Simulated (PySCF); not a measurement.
CH3FSZn, SMILES C[S][Zn][F]. Atoms are numbered in the order given.

```xyz
7

Zn     0.0801    -0.7028     0.0000
F     -0.3853    -2.3892     0.0000
S      0.6774     1.3854     0.0000
C     -0.9783     2.2033     0.0000
H     -1.5603     1.9580    -0.8992
H     -0.7823     3.2849     0.0000
H     -1.5603     1.9580     0.8992
```
Charge 0, spin multiplicity 1.

Coordinates come from a B3LYP-D3(BJ)/def2-SVP optimisation. The structure was generated by enumeration; whether it is a known compound was not checked. Other conformers were not sampled.

All values below come from r2SCAN/def2-TZVP in PySCF.

ESP charges are fitted to the potential on shells at 1.4 to 2.0 van der Waals radii. Atomic charges (e):

```csv
atom,meta-Löwdin,IAO,ESP fit,Mulliken
Zn1,1.21,1.34,0.78,0.60
F2,-0.73,-0.79,-0.49,-0.49
S3,-0.49,-0.53,-0.42,-0.24
C4,-0.39,-0.50,-0.24,-0.28
H5,0.13,0.16,0.09,0.13
H6,0.14,0.17,0.18,0.13
H7,0.13,0.16,0.09,0.13
```
